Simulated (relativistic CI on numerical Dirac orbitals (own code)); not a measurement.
**Ra¹⁷⁺: q coefficients and field-shift factors**

These numbers are calculated, not measured: Dirac-Coulomb-Breit CI, orbitals from a KLI potential per configuration, derivatives by finite differences, unscaled Slater integrals, QED left out (own radial code, finite nucleus).

CI space (outside the closed core [Kr] 4d10 4f14): 5s2 5p6 5d3, 5s2 5p6 5d2 5f, 5s2 5p5 5d4, 5s2 5p6 5d2 6s, 5s2 5p6 5d 5f2, 5s 5p6 5d4, 5s2 5p6 5d2 6p, 5s2 5p6 5d 6s2. Levels of other configurations are missing.

With x = (α/α₀)² − 1 an excitation energy changes as ω = ω₀ + qx; K = 2q/ω₀ is the relative enhancement. Terms are leading LS components, so labels can repeat. The field-shift factor is F = δν/δ⟨r²⟩ for the transition from the lowest level.

Lowest level 5s2 5p6 5d3 4F_3/2.

| Level | ω₀ (cm⁻¹) | q (cm⁻¹) | F (GHz/fm²) |
| --- | --- | --- | --- |
| 5s2 5p6 5d3 4F_5/2 | 44390 | 54860 | 4.92 |
| 5s2 5p6 5d3 4P_3/2 | 55274 | 51360 | 4.66 |
| 5s2 5p6 5d3 4F_7/2 | 60578 | 59000 | 5.44 |
| 5s2 5p6 5d3 4P_1/2 | 62988 | 53580 | 4.73 |
| 5s2 5p6 5d3 2G_9/2 | 64126 | 55010 | 5.5 |
| 5s2 5p6 5d3 4P_5/2 | 93977 | 68000 | 5.96 |
| 5s2 5p6 5d3 4F_7/2 | 105603 | 106700 | 9.93 |
| 5s2 5p6 5d3 4F_9/2 | 112462 | 110900 | 10.8 |
| 5s2 5p6 5d3 4P_3/2 | 118152 | 109600 | 9.57 |
| 5s2 5p6 5d3 2P_1/2 | 122693 | 109900 | 11 |
| 5s2 5p6 5d3 2D_5/2 | 129724 | 101200 | 8.23 |
| 5s2 5p6 5d3 2H_11/2 | 130331 | 110100 | 11.4 |
| 5s2 5p6 5d3 2F_5/2 | 138062 | 112700 | 10.1 |
| 5s2 5p6 5d3 2F_7/2 | 143230 | 108400 | 10.2 |
| 5s2 5p6 5d3 2D_3/2 | 165885 | 126300 | 13.8 |
| 5s2 5p6 5d3 2G_9/2 | 171328 | 165300 | 15.7 |
| 5s2 5p6 5d3 2D_3/2 | 195816 | 150800 | 14.1 |
| 5s2 5p6 5d3 2D_5/2 | 210414 | 160000 | 16.4 |
| 5s2 5p5 5d4 4P°_3/2 | 678616 | 36390 | 24.6 |
| 5s2 5p5 5d4 6D°_5/2 | 707206 | 92170 | 29.5 |
| 5s2 5p5 5d4 6D°_7/2 | 718900 | 103500 | 30.9 |
| 5s2 5p6 5d2 6s 4F_3/2 | 720443 | -226700 | 725 |
| 5s2 5p5 5d4 6D°_1/2 | 724005 | 94240 | 27.3 |

At this charge energies of transitions that change n are usually good to better than 1 %, and those within a shell (Δn = 0) to a few per cent. Terms inside the open d or f shell come out 10 to 20 % too wide with unscaled integrals.

Q: Which transition from the lowest level has the largest |K|?

A: 5s2 5p6 5d3 4F_5/2 at 44390 cm⁻¹, K = 2.47.
